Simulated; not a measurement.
Input (PBE/def2-TZVP):

Input:
```yaml
crystal:
  periodic: [false, false, false]
  atoms:
    - {symbol: Mg, position_ang: [-0.00000000, -0.00000000, -1.24137164]}
    - {symbol: Cl, position_ang: [0.00000000, 0.00000000, 0.87626233]}
basis:
  gaussian:
    orbitals: def2-TZVP
hamiltonian:
  xc: {name: PBE}
total_charge: 1
relax: {f_tol: 0.003, max_steps: 100}
```

Output:

```
Functional definition: PBE
integrals: 0.02 GiB planned
544 factors; their error is unknown
mean field: 0.12 GiB planned
mean field evaluation 1: about -17944.1563 eV, gradient 5.7e1 eV
mean field evaluation 2: about -17833.2785 eV, gradient 1.6e2 eV
mean field evaluation 4: about -17951.7079 eV, gradient 1.5e1 eV
mean field evaluation 8: about -17952.3915 eV, gradient 9.4e-2 eV
mean field -17952.39157527 eV, -659.7382218230 hartree, gradient 3.0e-5 eV, S^2 0.000000; 0 other end points of the search recorded, 0 dependent functions left out
the calculation of the forces begins
reference -17952.39161707 eV, -659.7382233593 hartree; 14, 14 occupied and 55, 55 virtual orbitals, 544 factors
relax step   1: F+E_penalty+E_count = -17952.39157527 eV  Δ(F+E_penalty+E_count) = +0.000e0 eV  max|allowed force component| = 1.101e-1 eV/Å  Δτ_max = 0.0000 Å  (25 SCF iters, accepted)
these checks for a lower state are left out or cut short: starts, cluster_reference, orbital_swaps, neighbouring_geometries, increment
integrals: 0.02 GiB planned
544 factors; their error is unknown
mean field: 0.12 GiB planned
mean field evaluation 16: about -17952.3977 eV, gradient 1.5e-1 eV
mean field -17952.39195273 eV, -659.7382356946 hartree, gradient 7.3e-6 eV, S^2 0.000000; 0 other end points of the search recorded, 0 dependent functions left out
the calculation of the forces begins
reference -17952.39199445 eV, -659.7382372277 hartree; 14, 14 occupied and 55, 55 virtual orbitals, 544 factors
relax step   2: F+E_penalty+E_count = -17952.39195273 eV  Δ(F+E_penalty+E_count) = -3.775e-4 eV  max|allowed force component| = 2.519e-2 eV/Å  Δτ_max = 0.0028 Å  (25 SCF iters, accepted)
these checks for a lower state are left out or cut short: starts, cluster_reference, orbital_swaps, neighbouring_geometries, increment
integrals: 0.02 GiB planned
544 factors; their error is unknown
mean field: 0.12 GiB planned
mean field -17952.39197392 eV, -659.7382364732 hartree, gradient 3.3e-5 eV, S^2 0.000000; 0 other end points of the search recorded, 0 dependent functions left out
the calculation of the forces begins
reference -17952.39201561 eV, -659.7382380054 hartree; 14, 14 occupied and 55, 55 virtual orbitals, 544 factors
relax step   3: F+E_penalty+E_count = -17952.39197392 eV  Δ(F+E_penalty+E_count) = -2.119e-5 eV  max|allowed force component| = 3.562e-4 eV/Å  Δτ_max = 0.0008 Å  (18 SCF iters, accepted)
integrals: 0.02 GiB planned
544 factors; their error is unknown
mean field: 0.12 GiB planned
mean field evaluation 32: about -17951.6920 eV, gradient 1.5e1 eV
mean field -17952.39197392 eV, -659.7382364732 hartree, gradient 3.3e-5 eV, S^2 0.000000; 1 other end points of the search recorded, 0 dependent functions left out
the calculation of the forces begins
reference -17952.39201561 eV, -659.7382380054 hartree; 14, 14 occupied and 55, 55 virtual orbitals, 544 factors
Total energy: -17952.39201561 eV, -659.7382380054 hartree
Atom 0 at    -0.000000    -0.000000    -1.244998 Å, force    -0.000000    -0.000000    -0.000356 eV/Å
Atom 1 at     0.000000     0.000000     0.879889 Å, force    -0.000000     0.000000     0.000356 eV/Å
Dipole moment:     0.000000     0.000000    -2.018129 e Å
```
